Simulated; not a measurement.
Results of a calculation; reference values are marked as such.
Initial-state core-level shifts of neutral copernicium when its valence configuration changes from [Rn] 5f14 6d10 7s2. Level of theory: scalar-relativistic Kohn-Sham, PBE, spin-unpolarised, spherical densities, finite nucleus; Fermi nuclear charge, rms radius 6.07 fm (estimated from 0.836 A^(1/3) + 0.57 fm) (a radial shooting solver on a logarithmic mesh with Libxc functionals). Shifts are changes of the shell-averaged eigenvalues in eV (positive: less bound); the change of the density at the nucleus, which sets a Mossbauer isomer shift, is in e/bohr^3, on a base of 4.054e+07.

valence                     1s       3p       3d       6p  density at nucleus
5f13 6d10 7s2 7p1      -13.220  -14.622  -14.609   -7.121               +1296
5f12 6d10 7s2 7p2      -26.602  -29.482  -29.460  -14.060               +2622
5f14 6d9 7s2 7p1        -4.634   -4.681   -4.688   -4.417                +409
5f14 6d10 7p2           -5.113   -5.026   -5.017   -5.073               -3413
5f14 6d9.5 7s2 7p0.5    -2.382   -2.404   -2.407   -2.287                +208
5f14 6d9.5 7s1.5 7p1    -3.689   -3.690   -3.691   -3.581                -615
5f14 6d10 7s1.5 7p0.5   -1.475   -1.452   -1.450   -1.473                -767

Cost: 8 timed runs behind this took 0.16 to 0.17 s of wall time each (median 0.17 s), on one thread (processor not recorded).
